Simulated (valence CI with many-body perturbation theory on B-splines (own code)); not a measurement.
**E1 line list for Bh101+**

Computed by relativistic CI+MBPT: four valence electrons over a frozen Dirac-Fock core [He], a basis of 11 s, 11 p, 9 d, 7 f, 5 g, 2 h, 1 i functions for each j, with the one-electron correlation potential Σ1 (screened to all orders), the two-electron term Σ2, the three-electron term Σ3, Breit, model QED; selected single and double excitations, second order for the rest (own B-spline code, finite nucleus).

The last digits are not significant, and no measured levels were compared; by estimate large intervals hold to a few tenths of a per cent, small ones and those within an open d or f shell to about a per cent. Among the levels kept, up to 280 cm⁻¹ of a level comes from second order outside the variational space, and about a tenth of that is noise between levels of different J, which matters for small intervals.

Lines 201 to 235 of 235 in falling wavelength, among levels below 35743 eV, chosen from the strongest by gf and those to the six lowest levels. Wavelengths and rates use the calculated energies. Electric multipoles are in the length gauge, E1 and E2 with the static RPA response of the core. Weak lines are less certain than strong ones. Lines between different terms over intervals too small for the method are left out, as are lines whose strength nearly cancels. The highest levels of a list are the least certain.

Levels are named by their leading jj configuration (3d3/2^4 stands for four electrons in 3d with j = 3/2), which in mixed levels can hold well under half, so a name can repeat and another be missing.

```
λ vac (Å)                   Upper                   Lower   A (s⁻¹)  S (a.u.) with core polarisation  S without
   0.5960  (2s^2 2p1/2 3d3/2) J=2  (2s^2 2p1/2 2p3/2) J=2  1.08e+15                         5.63e-04   5.63e-04
   0.5957  (2s^2 2p1/2 3d3/2) J=2  (2s^2 2p1/2 2p3/2) J=1  1.21e+14                         6.31e-05   6.31e-05
   0.5952  (2s^2 2p1/2 3d3/2) J=1  (2s^2 2p1/2 2p3/2) J=2  1.94e+14                         6.07e-05   6.07e-05
   0.5949  (2s^2 2p1/2 3d3/2) J=1  (2s^2 2p1/2 2p3/2) J=1  1.00e+15                         3.12e-04   3.13e-04
   0.5845  (2s 2p1/2^2 3d5/2) J=2  (2s 2p1/2^2 2p3/2) J=1  6.28e+15                         3.10e-03   3.10e-03
   0.5842  (2s 2p1/2^2 3p3/2) J=2  (2s^2 2p1/2 2p3/2) J=2  8.04e+12                         3.96e-06   3.96e-06
   0.5839  (2s 2p1/2^2 3p3/2) J=2  (2s^2 2p1/2 2p3/2) J=1  7.23e+13                         3.55e-05   3.55e-05
   0.5838  (2s 2p1/2^2 3p3/2) J=1  (2s^2 2p1/2 2p3/2) J=2  3.59e+11                         1.06e-07   1.06e-07
   0.5835  (2s 2p1/2^2 3p3/2) J=1  (2s^2 2p1/2 2p3/2) J=1  9.03e+11                         2.66e-07   2.66e-07
   0.5810  (2s 2p1/2^2 3d5/2) J=3  (2s 2p1/2^2 2p3/2) J=2  7.02e+15                         4.76e-03   4.76e-03
   0.5803  (2s 2p1/2^2 3d5/2) J=2  (2s 2p1/2^2 2p3/2) J=2  6.50e+14                         3.14e-04   3.14e-04
   0.5802  (2s^2 2p1/2 3d5/2) J=3  (2s^2 2p1/2 2p3/2) J=2  7.03e+15                         4.75e-03   4.75e-03
   0.5802  (2s^2 2p1/2 3d5/2) J=2  (2s^2 2p1/2 2p3/2) J=2  7.12e+14                         3.43e-04   3.43e-04
   0.5799  (2s^2 2p1/2 3d5/2) J=2  (2s^2 2p1/2 2p3/2) J=1  6.32e+15                         3.04e-03   3.04e-03
   0.4717  (2s^2 2p1/2 4p1/2) J=1  (2s 2p1/2^2 2p3/2) J=1  1.00e+11                         1.55e-08   1.55e-08
   0.4716  (2s^2 2p3/2 3p1/2) J=2  (2s 2p1/2^2 2p3/2) J=1  1.07e+13                         2.76e-06   2.76e-06
   0.4716  (2s^2 2p3/2 3p1/2) J=1  (2s 2p1/2^2 2p3/2) J=1  3.53e+12                         5.49e-07   5.49e-07
   0.4711  (2s^2 2p1/2 4p1/2) J=0  (2s 2p1/2^2 2p3/2) J=1  2.40e+12                         1.24e-07   1.24e-07
   0.4689  (2s^2 2p1/2 4p1/2) J=1  (2s 2p1/2^2 2p3/2) J=2  2.01e+11                         3.06e-08   3.06e-08
   0.4689  (2s^2 2p3/2 3p1/2) J=2  (2s 2p1/2^2 2p3/2) J=2  6.11e+12                         1.56e-06   1.56e-06
   0.4689  (2s^2 2p3/2 3p1/2) J=1  (2s 2p1/2^2 2p3/2) J=2  1.13e+13                         1.73e-06   1.73e-06
   0.4652     (2s^2 2p1/2 3s) J=1      (2s^2 2p1/2^2) J=0  2.58e+14                         3.84e-05   3.83e-05
   0.4627     (2s^2 2p3/2 3s) J=2  (2s^2 2p1/2 2p3/2) J=2  1.76e+14                         4.30e-05   4.29e-05
   0.4625     (2s^2 2p3/2 3s) J=2  (2s^2 2p1/2 2p3/2) J=1  1.70e+14                         4.15e-05   4.14e-05
   0.4625     (2s^2 2p3/2 3s) J=1  (2s^2 2p1/2 2p3/2) J=2  2.54e+14                         3.72e-05   3.71e-05
   0.4623     (2s^2 2p3/2 3s) J=1  (2s^2 2p1/2 2p3/2) J=1  7.41e+13                         1.08e-05   1.08e-05
   0.4605     (2s^2 2p1/2 4s) J=1  (2s^2 2p1/2 2p3/2) J=2  5.84e+14                         8.44e-05   8.44e-05
   0.4604     (2s^2 2p1/2 4s) J=0  (2s^2 2p1/2 2p3/2) J=1  6.57e+14                         3.17e-05   3.16e-05
   0.4604     (2s^2 2p1/2 4s) J=1  (2s^2 2p1/2 2p3/2) J=1  1.02e+14                         1.47e-05   1.47e-05
   0.4590        (2s 2p3/2^3) J=1      (2s^2 2p1/2^2) J=0  1.36e+08                         1.95e-11   1.95e-11
   0.4535  (2s 2p1/2^2 3p1/2) J=1      (2s^2 2p1/2^2) J=0  3.02e+15                         4.17e-04   4.16e-04
   0.4197  (2s^2 2p1/2 3d3/2) J=1      (2s^2 2p1/2^2) J=0  1.03e+16                         1.13e-03   1.13e-03
   0.4140  (2s 2p1/2^2 3p3/2) J=1      (2s^2 2p1/2^2) J=0  1.41e+15                         1.48e-04   1.48e-04
   0.3490     (2s^2 2p3/2 3s) J=1      (2s^2 2p1/2^2) J=0  1.28e+10                         8.05e-10   7.88e-10
   0.3479     (2s^2 2p1/2 4s) J=1      (2s^2 2p1/2^2) J=0  1.08e+14                         6.73e-06   6.71e-06
```

Cost: the run behind this took 2.7 min of wall time on one thread of Arm Neoverse V2. The host was shared with other jobs.
